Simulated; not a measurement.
`[NH2][Zn][CH2]F` + `SS` → `FCSS` + `[NH2][ZnH]`  (substitution at a C–Zn bond)

Program: an electronic-structure code. Geometries: PBE0-D4/def2-TZVP. ΔE: electronic, gas phase. CCSD(T)/CBS is the MP2 limit (def2-TZVPP, def2-QZVPP) plus CCSD(T) − MP2 in def2-TZVPP, frozen cores. This one scheme is used for every species. Functionals use def2-TZVPP. B3LYP here is the variant with VWN-RPA as its local correlation; programs differ in this. HSE06 is defined as in plane-wave codes. Scalar relativity is left out up to krypton. One conformer a species, not always the lowest.

```json
{"level": "PBE-D4", "ΔE (kcal/mol)": "-3.1", "difference from CCSD(T)/CBS": "-1.4"}
{"level": "revPBE-D4", "ΔE (kcal/mol)": "-3.8", "difference from CCSD(T)/CBS": "-2.1"}
{"level": "BLYP-D4", "ΔE (kcal/mol)": "-2.6", "difference from CCSD(T)/CBS": "-0.9"}
{"level": "r2SCAN-D4", "ΔE (kcal/mol)": "-3.4", "difference from CCSD(T)/CBS": "-1.7"}
{"level": "B97M-V", "ΔE (kcal/mol)": "-4.7", "difference from CCSD(T)/CBS": "-3.0"}
{"level": "PBE0-D4", "ΔE (kcal/mol)": "-3.2", "difference from CCSD(T)/CBS": "-1.5"}
{"level": "r2SCANh-D4", "ΔE (kcal/mol)": "-3.5", "difference from CCSD(T)/CBS": "-1.8"}
{"level": "r2SCAN0-D4", "ΔE (kcal/mol)": "-3.5", "difference from CCSD(T)/CBS": "-1.8"}
{"level": "HSE06-D4", "ΔE (kcal/mol)": "-3.2", "difference from CCSD(T)/CBS": "-1.5"}
{"level": "BHLYP-D4", "ΔE (kcal/mol)": "-2.8", "difference from CCSD(T)/CBS": "-1.1"}
{"level": "CAM-B3LYP-D4", "ΔE (kcal/mol)": "-2.6", "difference from CCSD(T)/CBS": "-0.9"}
{"level": "ωB97X-V", "ΔE (kcal/mol)": "-2.8", "difference from CCSD(T)/CBS": "-1.1"}
{"level": "ωB97M-V", "ΔE (kcal/mol)": "-2.7", "difference from CCSD(T)/CBS": "-1.0"}
{"level": "B2PLYP", "ΔE (kcal/mol)": "-1.9", "difference from CCSD(T)/CBS": "-0.2"}
{"level": "PBE-QIDH", "ΔE (kcal/mol)": "-2.9", "difference from CCSD(T)/CBS": "-1.2"}
{"level": "PBE", "ΔE (kcal/mol)": "-2.4", "difference from CCSD(T)/CBS": "-0.7"}
{"level": "revPBE", "ΔE (kcal/mol)": "-1.6", "difference from CCSD(T)/CBS": "0.1"}
{"level": "BLYP", "ΔE (kcal/mol)": "-0.9", "difference from CCSD(T)/CBS": "0.8"}
{"level": "r2SCAN", "ΔE (kcal/mol)": "-3.3", "difference from CCSD(T)/CBS": "-1.6"}
{"level": "PBE0", "ΔE (kcal/mol)": "-2.6", "difference from CCSD(T)/CBS": "-0.9"}
{"level": "B3LYP", "ΔE (kcal/mol)": "-1.4", "difference from CCSD(T)/CBS": "0.3"}
{"level": "r2SCANh", "ΔE (kcal/mol)": "-3.3", "difference from CCSD(T)/CBS": "-1.6"}
{"level": "r2SCAN0", "ΔE (kcal/mol)": "-3.3", "difference from CCSD(T)/CBS": "-1.6"}
{"level": "HSE06", "ΔE (kcal/mol)": "-2.6", "difference from CCSD(T)/CBS": "-0.9"}
{"level": "BHLYP", "ΔE (kcal/mol)": "-2.0", "difference from CCSD(T)/CBS": "-0.3"}
{"level": "CAM-B3LYP", "ΔE (kcal/mol)": "-1.9", "difference from CCSD(T)/CBS": "-0.2"}
{"level": "LC-ωPBE", "ΔE (kcal/mol)": "-1.8", "difference from CCSD(T)/CBS": "-0.1"}
{"level": "RPA@PBE/def2-TZVPP", "ΔE (kcal/mol)": "-1.4", "difference from CCSD(T)/CBS": "0.3"}
{"level": "HF/def2-SVP", "ΔE (kcal/mol)": "-1.4", "difference from CCSD(T)/CBS": "0.3"}
{"level": "MP2/def2-SVP", "ΔE (kcal/mol)": "-2.3", "difference from CCSD(T)/CBS": "-0.6"}
{"level": "CCSD/def2-SVP", "ΔE (kcal/mol)": "-1.3", "difference from CCSD(T)/CBS": "0.4"}
{"level": "CCSD(T)/def2-SVP", "ΔE (kcal/mol)": "-1.8", "difference from CCSD(T)/CBS": "-0.1"}
{"level": "HF/def2-TZVPP", "ΔE (kcal/mol)": "-2.7", "difference from CCSD(T)/CBS": "-1.0"}
{"level": "MP2/def2-TZVPP", "ΔE (kcal/mol)": "-2.4", "difference from CCSD(T)/CBS": "-0.7"}
{"level": "CCSD/def2-TZVPP", "ΔE (kcal/mol)": "-1.6", "difference from CCSD(T)/CBS": "0.1"}
{"level": "CCSD(T)/def2-TZVPP", "ΔE (kcal/mol)": "-2.1", "difference from CCSD(T)/CBS": "-0.4"}
{"level": "SCS-MP2/def2-QZVPP", "ΔE (kcal/mol)": "-1.8", "difference from CCSD(T)/CBS": "-0.1"}
{"level": "HF/CBS(def2)", "ΔE (kcal/mol)": "-2.5", "difference from CCSD(T)/CBS": "-0.8"}
{"level": "MP2/CBS(def2)", "ΔE (kcal/mol)": "-1.9", "difference from CCSD(T)/CBS": "-0.2"}
{"level": "CCSD/CBS(def2)", "ΔE (kcal/mol)": "-1.2", "difference from CCSD(T)/CBS": "0.5"}
{"level": "CCSD(T)/CBS", "ΔE (kcal/mol)": "-1.7", "difference from CCSD(T)/CBS": "0"}
```

Largest T1 diagnostic among the species: 0.016.

The D4 term adds −1.2 kcal/mol with B3LYP and −0.6 kcal/mol with PBE0; it sums over pairs of atoms, weighted by their polarisabilities, and B3LYP, whose exchange is more repulsive, gets the larger term. From BLYP to BHLYP (50 % exact exchange), in def2-TZVPP and without D4, ΔE moves by −1.1 kcal/mol.

Wall-clock times of runs on species here (4 to 8 atoms): CCSD(T)/def2-SVP single point (2 runs), 0.2 to 1.7 s each; BHLYP-D4/def2-TZVPP single point (4 runs), 0.7 to 3.8 s each; B3LYP-D4/def2-TZVPP single point (4 runs), 0.85 to 5 s each; r2SCAN-D4/def2-TZVPP single point (4 runs), 1.5 to 5.5 s each; MP2/def2-QZVPP single point, 12 s; PBE0-D4/def2-TZVP vibrational analysis (4 runs), 11 s to 2 min each. They ran on 2 threads of Arm Neoverse V2 (where recorded). Some hosts were shared, so the times are rough. The program was a development build.
